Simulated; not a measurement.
Series (Cl2AlX)2: binding per atom (eV) at several levels, gas phase, relaxed structures. Binding counts from free atoms in the multiplicity of their measured ground term, without zero-point energy. The structures are stationary points that may keep the symmetry of their start. Correlated methods freeze inner cores and use unrestricted references for open shells.

```json
{"species": "(Cl2Al-mu-NCS)2 (Al2C2S2N2Cl4)", "state": "singlet", "geometry": "PBE0-D4/def2-SVP", "PBE-D4/def2-SVP": "4.61", "PBE-D4/def2-TZVP": "4.56", "r2SCAN-D4/def2-TZVP": "4.45", "PBE0-D4/def2-SVP": "4.44", "PBE0-D4/def2-TZVP": "4.41", "MP2/def2-SVP": "4.27"}
{"species": "(Cl2Al-mu-PSiH3)2 (Al2Si4P2H12Cl4)", "state": "singlet", "geometry": "PBE-D4/def2-SVP", "PBE-D4/def2-SVP": "3.18", "PBE-D4/def2-TZVP": "3.17", "r2SCAN-D4/def2-TZVP": "3.20", "PBE0-D4/def2-SVP": "3.17", "PBE0-D4/def2-TZVP": "3.17", "MP2/def2-SVP": "2.96"}
```

Estimate the rows for (Cl2Al-mu-NHMe)2 (C2H8Al2Cl4N2) (singlet, PBE-D4/def2-SVP geometry).


```json
{"species": "(Cl2Al-mu-NHMe)2 (C2H8Al2Cl4N2)", "state": "singlet", "geometry": "PBE-D4/def2-SVP", "PBE-D4/def2-SVP": "3.97", "PBE-D4/def2-TZVP": "3.93", "r2SCAN-D4/def2-TZVP": "3.89", "PBE0-D4/def2-SVP": "3.92", "PBE0-D4/def2-TZVP": "3.88", "MP2/def2-SVP": "3.74"}
```

Run times: 37 timed runs behind this (inputs of 12 to 24 atoms) needed 3.6 s to 2.3 min of wall time each (median 26 s), on 4 threads of Arm Neoverse V2. For example: MP2/def2-SVP single point (3 runs), 4.2 to 15 s each; PBE0-D4/def2-TZVP single point (9 runs), 18 s to 2 min each. The times give a sense of scale, and aren't a controlled comparison. The hosts were shared with other jobs. The program was a development build.
